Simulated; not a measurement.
A nudged elastic band was laid between two geometries of C2H9AlOSi (14 atoms, charge 0, multiplicity 1).

Level of theory: RKS CAM-B3LYP-D4/STO-3G.

| Quantity | Value |
| --- | --- |
| movable images | 5 |
| climbing image | yes |
| spring | 5.0 eV/Å² |
| optimiser | quadratic models (default) |
| start path | through a guess of the saddle point |
| force threshold | 0.03 eV/Å |
| iteration limit | 60 |
| end points | relaxed |

Initial state:

```xyz
14
Properties=species:S:1:pos:R:3
C -1.612 0.968 0.734
Al -0.039 0.042 0.190
Si 1.558 -0.597 1.702
C 0.214 -0.356 -1.680
O -0.940 0.132 -2.447
H -2.190 0.394 1.465
H -1.372 1.924 1.212
H -2.273 1.183 -0.110
H 2.680 -1.281 1.112
H 1.039 -1.488 2.710
H 2.113 0.523 2.420
H 0.354 -1.448 -1.827
H 1.156 0.103 -2.047
H -0.700 -0.127 -3.407
```

Final state:

```xyz
14
Properties=species:S:1:pos:R:3
C -1.602 0.890 0.595
Al 0.029 0.020 0.123
Si 1.583 -0.538 1.709
C 0.311 -0.422 -1.738
O -0.444 0.374 -2.728
H -2.223 0.254 1.234
H -1.422 1.810 1.160
H -2.209 1.162 -0.273
H 2.749 -1.189 1.170
H 1.051 -1.435 2.703
H 2.067 0.610 2.434
H 0.137 -1.507 -1.908
H 1.371 -0.265 -2.009
H -1.412 0.206 -2.442
```

Problem. What changes between the two ends?

Solution. No bond is made or broken. The dihedral H12–C4–O5–H14 goes from -58 to 68°.

Problem. Give the energies along the band, and the barrier.

Solution. It converged. The highest image is number 2 of 0 to 6, 0.133 eV above the first end and 0.077 eV above the last; the last end lies 0.056 eV above the first. A vibrational analysis at the climbing image gives one clearly imaginary mode, 360i cm⁻¹: a first-order saddle point. Limits of this set-up: minimal basis.

```tsv
image	path coordinate (Å)	energy (eV)	dihedral H12–C4–O5–H14 (°)
0	0.00	0.000	-58
1	0.44	0.053	-31
2	0.89	0.133	9
3	1.26	0.094	42
4	1.64	0.063	63
5	2.01	0.057	68
6	2.39	0.056	68
```

Problem. What is the geometry of the highest image?

Solution. 
```xyz
14
Properties=species:S:1:pos:R:3
C -1.597 0.969 0.692
Al -0.001 0.071 0.164
Si 1.551 -0.607 1.707
C 0.299 -0.276 -1.713
O -0.729 0.339 -2.591
H -2.192 0.369 1.388
H -1.380 1.912 1.204
H -2.236 1.205 -0.164
H 2.688 -1.275 1.129
H 1.000 -1.529 2.668
H 2.085 0.487 2.479
H 0.391 -1.361 -1.904
H 1.280 0.144 -2.016
H -1.172 -0.478 -3.016
```

Problem. What are the harmonic wavenumbers there?

Solution. 360i, 8i, 37, 51, 109, 154, 183, 307, 520, 539, 573, 690, 727, 836, 856, 885, 1087, 1144, 1169, 1173, 1277, 1417, 1512, 1559, 1683, 1726, 1732, 2679, 2724, 2727, 3269, 3334, 3382, 3494, 3512, 3778 cm⁻¹.

The band took 7 iterations and of the order of 70 core-seconds.

Run time: 73 s on 1 CPU thread of a shared host.
